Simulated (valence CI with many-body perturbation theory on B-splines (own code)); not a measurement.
Forbidden lines of Pa XLII

Method: relativistic CI+MBPT: four valence electrons over a frozen Dirac-Fock core [Kr] 4d10, a basis of 8 s, 8 p, 9 d, 9 f, 6 g, 3 h, 2 i functions for each j, with the one-electron correlation potential Σ1, the two-electron term Σ2, the three-electron term Σ3, Breit, model QED; selected CI, second order for the rest, scaled by the run's own slope (own B-spline code, finite nucleus).

No measured spectrum was set against this ion. As an estimate, large intervals hold to a few tenths of a per cent, small ones and those within an open d or f shell to about a per cent. Core correlation moves these levels by up to 8300 cm⁻¹, and in measured spectra 5 to 20 % of such shifts remained as error; rates that hang on mixing are uncertain with them. Only levels of the ground parity were solved; by the run's estimate the other parity begins above the list, which can be wrong where configurations are misplaced.

Lines 51 to 100 of 120 in falling wavelength, among levels below 360170 cm⁻¹, chosen from the decays that carry over 1 % of a level's rate. Wavelengths and rates use the calculated energies. Weak lines are less certain than strong ones. Lines between different terms over intervals too small for the method are left out, as are lines whose strength nearly cancels. Where a level lies close to another of its J and parity, the split of strength between their lines is uncertain.

Levels are named by their leading jj configuration (3d3/2^4 stands for four electrons in 3d with j = 3/2), which in mixed levels can hold well under half, so a name can repeat and another be missing. Letters in brackets count levels of one name in rising energy.

```csv
λ vac (nm),Upper,Lower,Type,A (s⁻¹),Branch %
108.0,(4f5/2^2 4f7/2^2) J=3 [a],(4f5/2^3 4f7/2) J=3 [b],M1,1.39e+03,4.7
106.5,(4f5/2^2 4f7/2^2) J=2 [a],(4f5/2^3 4f7/2) J=2 [a],M1,2.39e+03,9.7
106.5,(4f5/2^2 4f7/2^2) J=4 [a],(4f5/2^3 4f7/2) J=3 [a],M1,8.96e+03,18.1
106.2,(4f5/2^2 4f7/2^2) J=5 [c],(4f5/2^3 4f7/2) J=5 [b],M1,7.19e+03,40.7
105.9,(4f5/2^2 4f7/2^2) J=2 [b],(4f5/2^3 4f7/2) J=3 [b],M1,2.31e+03,7.9
105.4,(4f5/2^2 4f7/2^2) J=1,(4f5/2^3 4f7/2) J=2 [b],M1,1.24e+04,47.8
103.3,(4f5/2^2 4f7/2^2) J=2 [a],(4f5/2^3 4f7/2) J=3 [a],M1,5.30e+03,21.6
102.4,(4f5/2^2 4f7/2^2) J=3 [b],(4f5/2^3 4f7/2) J=3 [b],M1,1.03e+03,9.4
102.4,(4f5/2^2 4f7/2^2) J=3 [a],(4f5/2^3 4f7/2) J=2 [a],M1,2.02e+04,68.3
101.9,(4f5/2^3 4f7/2) J=6 [b],(4f5/2^3 4f7/2) J=7,M1,6.96e+02,27.6
101.9,(4f5/2^3 4f7/2) J=2 [b],(4f5/2^4) J=2,M1,3.79e+03,97.1
101.3,(4f5/2^2 4f7/2^2) J=6 [b],(4f5/2^3 4f7/2) J=5 [b],M1,7.16e+03,53.1
100.5,(4f5/2^2 4f7/2^2) J=2 [b],(4f5/2^3 4f7/2) J=2 [a],M1,8.62e+02,3.0
99.42,(4f5/2^2 4f7/2^2) J=3 [a],(4f5/2^3 4f7/2) J=3 [a],M1,6.72e+03,22.7
98.14,(4f5/2^3 4f7/2) J=4 [c],(4f5/2^3 4f7/2) J=4 [a],M1,1.40e+03,16.2
97.64,(4f5/2^2 4f7/2^2) J=2 [b],(4f5/2^3 4f7/2) J=3 [a],M1,3.05e+03,10.4
97.43,(4f5/2^2 4f7/2^2) J=3 [b],(4f5/2^3 4f7/2) J=2 [a],M1,1.09e+03,9.9
97.15,(4f5/2^3 4f7/2) J=4 [b],(4f5/2^3 4f7/2) J=5 [a],M1,3.79e+02,7.7
94.73,(4f5/2^2 4f7/2^2) J=3 [b],(4f5/2^3 4f7/2) J=3 [a],M1,4.62e+03,42.0
94.62,(4f5/2^2 4f7/2^2) J=2 [c],(4f5/2^3 4f7/2) J=2 [b],M1,9.25e+03,38.6
92.68,(4f5/2^2 4f7/2^2) J=6 [a],(4f5/2^3 4f7/2) J=5 [a],M1,3.95e+04,91.6
92.00,(4f5/2^3 4f7/2) J=4 [a],(4f5/2^4) J=4,M1,1.94e+04,98.7
91.79,(4f5/2^3 4f7/2) J=6 [b],(4f5/2^3 4f7/2) J=6 [a],M1,9.28e+02,36.8
91.76,(4f5/2^2 4f7/2^2) J=2 [a],(4f5/2^3 4f7/2) J=1 [a],M1,7.47e+03,30.4
90.84,(4f5/2^2 4f7/2^2) J=5 [a],(4f5/2^3 4f7/2) J=6 [a],M1,1.42e+03,9.9
88.61,(4f5/2^2 4f7/2^2) J=2 [c],(4f5/2^3 4f7/2) J=3 [b],M1,4.99e+03,20.8
88.30,(4f5/2^2 4f7/2^2) J=4 [a],(4f5/2^3 4f7/2) J=4 [a],M1,2.68e+04,54.2
88.07,(4f5/2^2 4f7/2^2) J=9,(4f5/2^3 4f7/2) J=8,M1,1.63e+04,98.7
87.25,(4f5/2^2 4f7/2^2) J=2 [b],(4f5/2^3 4f7/2) J=1 [a],M1,1.68e+04,57.6
87.16,(4f5/2^2 4f7/2^2) J=4 [b],(4f5/2^3 4f7/2) J=3 [b],M1,3.43e+03,16.2
87.00,(4f5/2^2 4f7/2^2) J=2 [d],(4f5/2^3 4f7/2) J=2 [b],M1,3.63e+03,9.7
86.55,(4f5/2^2 4f7/2^2) J=5 [a],(4f5/2^3 4f7/2) J=4 [a],M1,7.83e+03,54.6
86.47,(4f5/2^2 4f7/2^2) J=5 [b],(4f5/2^3 4f7/2) J=6 [a],M1,5.93e+02,2.4
84.84,(4f5/2^2 4f7/2^2) J=2 [c],(4f5/2^3 4f7/2) J=2 [a],M1,7.07e+03,29.5
83.39,(4f5/2^2 4f7/2^2) J=3 [a],(4f5/2^3 4f7/2) J=4 [a],M1,3.57e+02,1.2
82.78,(4f5/2^2 4f7/2^2) J=2 [c],(4f5/2^3 4f7/2) J=3 [a],M1,2.59e+02,1.1
82.57,(4f5/2^2 4f7/2^2) J=5 [b],(4f5/2^3 4f7/2) J=4 [a],M1,1.39e+04,55.2
81.98,(4f5/2^2 4f7/2^2) J=8 [b],(4f5/2^3 4f7/2) J=7,M1,8.38e+03,91.9
81.90,(4f5/2^2 4f7/2^2) J=2 [d],(4f5/2^3 4f7/2) J=3 [b],M1,7.82e+03,20.9
81.84,(4f5/2^2 4f7/2^2) J=1,(4f5/2^3 4f7/2) J=1 [a],M1,1.32e+04,51.2
81.51,(4f5/2^2 4f7/2^2) J=4 [b],(4f5/2^3 4f7/2) J=3 [a],M1,8.43e+03,39.7
80.06,(4f5/2^2 4f7/2^2) J=3 [b],(4f5/2^3 4f7/2) J=4 [a],M1,1.23e+03,11.2
78.66,(4f5/2^2 4f7/2^2) J=2 [d],(4f5/2^3 4f7/2) J=2 [a],M1,1.12e+04,30.1
78.10,(4f5/2^3 4f7/2) J=3 [a],(4f5/2^4) J=4,M1,5.81e+03,73.4
76.89,(4f5/2^2 4f7/2^2) J=2 [d],(4f5/2^3 4f7/2) J=3 [a],M1,9.07e+03,24.3
76.38,(4f5/2^3 4f7/2) J=4 [c],(4f5/2^3 4f7/2) J=5 [a],M1,3.54e+02,4.1
75.19,(4f5/2^2 4f7/2^2) J=2 [c],(4f5/2^3 4f7/2) J=1 [a],M1,5.92e+02,2.5
73.53,(4f5/2^3 4f7/2) J=3 [b],(4f5/2^4) J=4,M1,2.02e+03,9.1
72.88,(4f5/2^2 4f7/2^2) J=0 [a],(4f5/2^3 4f7/2) J=1 [a],M1,7.88e+03,92.4
71.49,(4f5/2^2 4f7/2^2) J=5 [c],(4f5/2^3 4f7/2) J=6 [a],M1,7.87e+03,44.6
```

Timing: the run behind this took 3.5 min of wall time on one thread of Intel Xeon at 2.3 GHz. The host was shared with other jobs, which can slow a run.
